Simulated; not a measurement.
Results of a calculation; reference values are marked as such.
The scandium ion Sc+, 20 electrons, occupied as [Ar] 3d1 4s1 (the NIST ground configuration).

Code: a radial shooting solver on a logarithmic mesh with Libxc functionals. Model: non-relativistic Kohn-Sham, SOGGA, spin-polarised, spherical densities, point nucleus; open shells are filled with parallel spins first.

Energy parts (hartree):
| part | energy |
|---|---|
| total | -759.11570 |
| kinetic | 758.41052 |
| electron-nucleus | -1793.40757 |
| Hartree | 313.34252 |
| exchange-correlation | -37.46117 |

Orbitals (lengths in bohr, moments of r in powers of bohr):
orbital  occ.  eigenvalue (hartree)      <r^4>     <r^2>
1s up       1             -160.6659  0.0001359  0.007283
1s down     1             -160.6649  0.0001359  0.007283
2s up       1             -17.48509    0.03560    0.1420
2s down     1             -17.47503    0.03552    0.1419
2p up       3             -14.48925    0.02871    0.1178
2p down     3             -14.48132    0.02863    0.1177
3s up       1              -2.26203      2.982     1.354
3s down     1              -2.22750      2.946     1.348
3p up       3              -1.50021      4.615     1.618
3p down     3              -1.46411      4.506     1.604
3d up       1              -0.38527      35.31     3.760
3d down     0              -0.33977      29.66     3.469
4s up       1              -0.37153      243.9     12.59
4p up       0              -0.24422      543.9     18.62

The highest occupied level is 4s up at -10.110 eV. Virial ratio -V/T = 2.00093. The density falls to 0.001 e/bohr^3 at r = 4.25 bohr. The electron density at the nucleus is 6174 e/bohr^3. Spin moment in Bohr magnetons: 2.

Time and hardware: the run behind this took 0.31 s (wall time) on one thread (processor not recorded).
